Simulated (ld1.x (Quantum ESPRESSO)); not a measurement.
# Scattering properties, RRKJ potential for carbon

ld1.x (Quantum ESPRESSO) 7.5 input, shortened:

```
&input
   title='C', zed=6., rel=2, dft='PBE', iswitch=3,
   config='[He] 2s1.5 2p2.5', rel_dist='average'
 /
 &inputp
   pseudotype=2, tm=.false., lloc=0,
   nlcc=.false.
 /
2
2P  2  1   2.50   0.00  2.20  2.20  0.0
1S  1  0   2.00   0.00  0.30  0.30  0.0
 &test
   configts(1)='1s2 2s1.5 2p2.5'
 /
```

Open shells are filled in proportion to 2j + 1 (rel_dist='average').

Occupied shells without a wave of their own: 2s. They enter only through the test configuration that unscreens the potential.

The phase is arctan(r·u′/u) with u = r·R(r), unwrapped; energies in Ry, scanned from -22 to 5 Ry. A pole is an energy at which the radial function vanishes at the test radius. The pseudo phase is shifted by a multiple of π to meet the all-electron one at the reference energy, and phase errors are pseudo minus all-electron; the curves can meet again beyond the range given. Levels narrower than the energy grid can be missing from the lists of poles.

**Question.** For each channel, where are the poles, and over which energies does the pseudopotential scatter like the atom?

**Answer.**

```
channel  radius (bohr)  reference energy (Ry)  poles, all-electron  poles, pseudo  unbroken range about the reference energy with phases within 0.05 rad  phase error 1 Ry above the reference energy (rad)
      s           2.40                 -20.13                -0.52          -0.51                                                        the whole range                                             +0.000
   p1/2           2.40                  -0.41                 0.14           0.15                                                              below 1.4                                             +0.009
   p3/2           2.40                  -0.40                 0.14           0.15                                                              below 1.4                                             +0.009
```

A Bessel basis up to 400 Ry misses an occupied level by 0.35 Ry, so cutoffs and ghosts were not judged.

Phases in the s channel:

| E (Ry) | all-electron | pseudo |
| --- | --- | --- |
| -22.00 | 1.481 | 1.481 |
| -21.40 | 1.480 | 1.480 |
| -20.80 | 1.478 | 1.478 |
| -20.20 | 1.477 | 1.477 |
| -19.60 | 1.475 | 1.475 |
| -19.00 | 1.474 | 1.474 |
| -18.40 | 1.472 | 1.472 |
| -17.80 | 1.470 | 1.470 |
| -17.20 | 1.469 | 1.469 |
| -16.60 | 1.467 | 1.467 |
| -16.00 | 1.465 | 1.465 |
| -15.40 | 1.462 | 1.462 |
| -14.80 | 1.460 | 1.460 |
| -14.20 | 1.458 | 1.458 |
| -13.60 | 1.455 | 1.455 |
| -13.00 | 1.452 | 1.452 |
| -12.40 | 1.449 | 1.449 |
| -11.80 | 1.446 | 1.446 |
| -11.20 | 1.443 | 1.443 |
| -10.60 | 1.439 | 1.439 |
| -10.00 | 1.435 | 1.435 |
| -9.40 | 1.430 | 1.430 |
| -8.80 | 1.425 | 1.425 |
| -8.20 | 1.419 | 1.419 |
| -7.60 | 1.412 | 1.412 |
| -7.00 | 1.405 | 1.405 |
| -6.40 | 1.396 | 1.396 |
| -5.80 | 1.385 | 1.385 |
| -5.20 | 1.373 | 1.373 |
| -4.60 | 1.357 | 1.357 |
| -4.00 | 1.336 | 1.336 |
| -3.40 | 1.307 | 1.307 |
| -2.80 | 1.261 | 1.261 |
| -2.20 | 1.170 | 1.170 |
| -1.60 | 0.852 | 0.857 |
| -1.00 | -1.133 | -1.118 |
| -0.40 | -1.616 | -1.612 |
| 0.20 | -1.758 | -1.756 |
| 0.80 | -1.880 | -1.876 |
| 1.40 | -2.065 | -2.058 |
| 2.00 | -2.519 | -2.500 |
| 2.60 | -3.608 | -3.580 |
| 3.20 | -4.245 | -4.235 |
| 3.80 | -4.465 | -4.461 |
| 4.40 | -4.572 | -4.569 |
| 5.00 | -4.636 | -4.634 |

Timing: the calculation behind this took 0.9 s on one thread (processor not recorded).
